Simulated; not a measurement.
Reactions of H$_{5}$InO$_{4}$Si (`O[Si](O)(O)[O][InH2]`).

Gas-phase electronic energies from the program, PBE0-D4/def2-TZVP geometries. CCSD(T)/CBS adds triple-zeta CCSD(T) − MP2 to the extrapolated MP2 energy (def2 sets, frozen cores). This one scheme is used for every species, atoms too. For atomizations the MP2-based limit and the directly extrapolated one differ by several kJ/mol either way, and by 10 to 25 for some Ge, Se and Sn compounds, so smaller differences from it don't rank the levels. No spin–orbit coupling; open shells (•) take unrestricted orbitals. Spin–orbit coupling would lower the free atoms: a little for O, Si; strongly for In. Elements past krypton have def2 core potentials. For In outer-core shells are correlated without core-valence functions, so the limit isn't a true one: a few kJ/mol of doubt a bond, and 10 to 20 or more in all where bonds break to atoms. Each species was taken in one conformer, which may not be the lowest. Close contacts that the SMILES don't draw, and that count in the energies: In···O 2.42 Å in `O[Si](O)(O)[O][InH2]`; S···B 2.08 Å in `B[SiH](F)S`; S···B 2.09 Å in `B[SiH](F)[S][InH2]`.

Task: Order these by ΔE at CCSD(T)/CBS, lowest first. (An estimate is asked.)
A. `O[Si](O)(O)[O][InH2]` + `CBCl` → `C[B](Cl)[InH2]` + orthosilicic acid
B. `O[Si](O)(O)[O][InH2]` → `[InH2]`• + `[O][Si](O)(O)O`•
C. `O[Si](O)(O)[O][InH2]` + `BO` → `BO[Si](O)(O)O` + `[OH][InH2]`
D. `O[Si](O)(O)[O][InH2]` + `B[SiH](F)S` → `B[SiH](F)[S][InH2]` + orthosilicic acid
E. `O[Si](O)(O)[O][InH2]` + ethanol → `CCO[Si](O)(O)O` + `[OH][InH2]`
F. `O[Si](O)(O)[O][InH2]` + `CC=N` → `C/C=[N]\[InH2]` + orthosilicic acid
G. `O[Si](O)(O)[O][InH2]` → 5 H• + In• + 4 O• + Si•

Result: D (-0.60 eV), E (+0.46 eV), C (+0.62 eV), F (+0.82 eV), A (+1.06 eV), B (+5.01 eV), G (+42.94 eV).

Largest T1 diagnostic: 0.018, for `[InH2]`•.

Wall times of runs on species here (3 to 15 atoms): PBE0-D4/def2-TZVP relaxation (15 runs), 3.9 s to 1.7 min each on 2 to 4 threads, plus one NVIDIA H100 GPU for 2 of the runs; PBE0-D4/def2-TZVP vibrational analysis (14 runs), 11 s to 4.1 min each on 2 to 4 threads, plus one NVIDIA H100 GPU for one of the runs. They ran on various AMD EPYC, Arm Neoverse and Intel Xeon processors (where recorded). Some hosts and some GPUs were shared, so the times are rough. The program was a development build.
